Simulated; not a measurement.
CH₆OSiZn, SMILES `[SiH3]O[CH2][ZnH]`. The species carries charge 0 and has multiplicity 1.

Cartesian coordinates in Å:
```
Si -1.288 1.230 0.030
O 0.124 0.486 -0.365
C 0.436 -0.792 0.207
Zn 2.191 -1.334 -0.495
H -1.321 2.514 -0.712
H -1.360 1.481 1.498
H -2.456 0.385 -0.349
H -0.343 -1.522 -0.051
H 0.447 -0.723 1.304
H 3.569 -1.725 -1.067
```

Question: What are the harmonic wavenumbers in cm⁻¹ at PBE0-D4/def2-TZVP (finite differences of forces, unscaled)? (Best estimate.)

Answer: the program gave: 44, 110, 144, 181, 421, 456, 581, 679, 720, 724, 811, 938, 953, 975, 1090, 1244, 1250, 1467, 1900, 2199, 2203, 2248, 2991, 3034.

Question: Is this a minimum?

Answer: Yes, all 24 modes are real.

Question: Give the ideal-gas thermochemistry at 298.15 K and 1 bar (rigid rotor, harmonic oscillator; point group Cs, symmetry number 1).

Answer: Zero-point energy 163.7 kJ/mol; H(298) − E = 184.4 kJ/mol; entropy 353.0 J/(mol·K), of which translation 169.3, rotation 111.9, vibration 71.8; G(298) − E = 79.2 kJ/mol. Modes under 100 cm⁻¹ are hindered rotations or soft bends, so the harmonic entropy is rough.

Question: And at 400, 500, 600, 800 and 1000 K?

Answer: 
```csv
T (K),H − E (kJ/mol),S (J/mol/K),G − E (kJ/mol)
400,196.0,386.2,41.5
500,209.1,415.6,1.4
600,223.8,442.3,-41.5
800,256.6,489.3,-134.8
1000,292.8,529.6,-236.8
```

Question: Rotational constants (cm⁻¹)?

Answer: 0.8267, 0.03768, 0.03674.

Wall times of runs on this molecule (10 atoms): PBE0-D4/def2-TZVP relaxation, 26 s; PBE0-D4/def2-TZVP vibrational analysis, 2.2 min. They ran on 4 threads of Arm Neoverse V2 (where recorded). Some hosts were shared, so the times are rough. The program was a development build.
